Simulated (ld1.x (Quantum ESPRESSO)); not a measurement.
**actinium (Ac), TM: configuration errors across variants**

```
Element                 : Ac
Generator               : ld1.x (Quantum ESPRESSO) 7.5
Type                    : norm-conserving Troullier–Martins (Kleinman–Bylander form)
Functional              : PBE
Relativity              : scalar-relativistic
Frozen core             : [Xe] 4f14 5d10
Valence charge          : 11
Reference configuration : 5f0 6s2 6p6 6d1 7s1.75 7p0.25
Partial waves           : 6s (bound): rc 2.20 bohr; 6p (bound): rc 1.95 bohr; 5f (bound, empty): rc 2.25 bohr; 6d (bound): rc 2.60 bohr
Local potential         : the d channel
Core correction         : none
```

Occupied shells without a wave of their own: 7p, 7s. They enter only through the test configuration that unscreens the potential.

All-electron excitation energies from the reference (eV): (1) 5f0 6s2 6p6 6d1 7s2 7p0 -0.695; (2) 5f0 6s2 6p6 6d1 7s1 7p0 5.564; (3) 5f0 6s2 6p6 6d1 7s0 7p0 16.814; (4) 5f0 6s2 6p6 6d0 7s0 7p0 33.895; (5) 5f0 6s2 6p6 6d1 7s0 7p1 9.125; (6) 5f0 6s2 6p6 6d1 7s1 7p1 2.145; (7) 5f0 6s2 6p5 6d1 7s2 7p0 23.621.

For the base: The 7p, 7s levels have no wave, so the channel is fitted at the deeper level alone: the likely source of the large errors.

On the changes marked as counting shells twice: ld1.x takes every shell without a wave as core, so the model core holds the marked electrons as well and exchange and correlation see them twice. This cancels in the reference configuration, but the file is broken for other ones, and its errors say nothing about a proper core correction.

2 further variants failed, have other tests or too few solved ones, and are left out.

The file “base” misses its own reference levels by 0.3 eV. The file “all radii scaled by about 0.96 (s 2.12, p 1.88, d 2.50, f 2.16 bohr)” misses its own reference levels by 0.4 eV. The file “core correction a·sin(br)/r model core inside 0.84 bohr (7p, 7s counted twice)” misses its own reference levels by 0.3 eV. The file “wave 6s (bound): rc 2.20 bohr becomes 6s (bound): rc 2.18 bohr” misses its own reference levels by 0.3 eV.

Errors AE − PS in meV (a dash: test not solved or not reliable):

| change | (1) | (2) | (3) | (4) | (5) | (6) | (7) | bound ghosts |
| --- | --- | --- | --- | --- | --- | --- | --- | --- |
| base | +81 | -333 | -1024 | -1401 | -818 | -267 | +193 | none |
| all radii scaled by about 0.96 (s 2.12, p 1.88, d 2.50, f 2.16 bohr) | +88 | -366 | -1123 | -1541 | -895 | -292 | +218 | none |
| core correction a·sin(br)/r model core inside 0.84 bohr (7p, 7s counted twice) | +78 | -443 | -1482 | -2152 | -935 | -288 | +125 | none |
| wave 6s (bound): rc 2.20 bohr becomes 6s (bound): rc 2.18 bohr | +81 | -333 | -1024 | -1401 | -818 | -267 | +193 | none |

(1) Give the same row for: wave 6p (bound): rc 1.95 bohr becomes 6p (bound): rc 2.52 bohr.

Answers

(1) +78, -338, -1036, -1414, -807, -259, +175; bound ghosts: none.

Cost: 5 timed runs behind this took 2 to 2.9 s of wall time each (median 2 s), on one thread (processor not recorded).
